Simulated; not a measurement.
The numbers below are computed, except where a source is named.
Fr I, configuration [Rn] 6d0.5 7p0.5 (fractional occupations, a model configuration). Code: a radial shooting solver on a logarithmic mesh with Libxc functionals. Model: scalar-relativistic Kohn-Sham, r2SCAN, spin-polarised, spherical densities, finite nucleus; open shells are filled with parallel spins first (spin-orbit coupling, left out, can overturn this in heavy ions); meta-GGA in the generalised Kohn-Sham scheme; Fermi nuclear charge, rms radius 5.6951 fm.

Unscreened Slater integrals over Kohn-Sham orbitals (eV). They are taken over the spin-up orbitals.

F0(6d,6d): 3.5661
F2(6d,6d): 1.6214
F4(6d,6d): 1.0051
F0(6d,7p): 3.1290
F2(6d,7p): 1.4581
G1(6d,7p): 1.6997
G3(6d,7p): 1.0526
F0(6d,6p): 4.9368
F2(6d,6p): 1.4130
G1(6d,6p): 1.1705
G3(6d,6p): 0.71201
F0(6d,6s): 5.0276
G2(6d,6s): 0.45789
F0(7p,7p): 2.9166
F2(7p,7p): 1.6023
F0(7p,6p): 3.7007
F2(7p,6p): 0.57146
G0(7p,6p): 0.083738
G2(7p,6p): 0.10984
F0(7p,6s): 3.7345
G1(7p,6s): 0.14505
F0(6p,6p): 10.923
F2(6p,6p): 5.9216
F0(6p,6s): 12.055
G1(6p,6s): 7.4599
F0(6s,6s): 13.791

Derived for the open shells (J is the average intra-shell exchange parameter used in DFT+U). 6d: Racah B = F2/49 - 5 F4/441 = 0.02169 eV, C = 35 F4/441 = 0.07977 eV, C/B = 3.68, F4/F2 = 0.620, J = (F2 + F4)/14 = 0.1876 eV. 7p: J = F2/5 = 0.3205 eV.

Run time: the calculation behind this took 0.31 s (wall time) on one thread (processor not recorded).
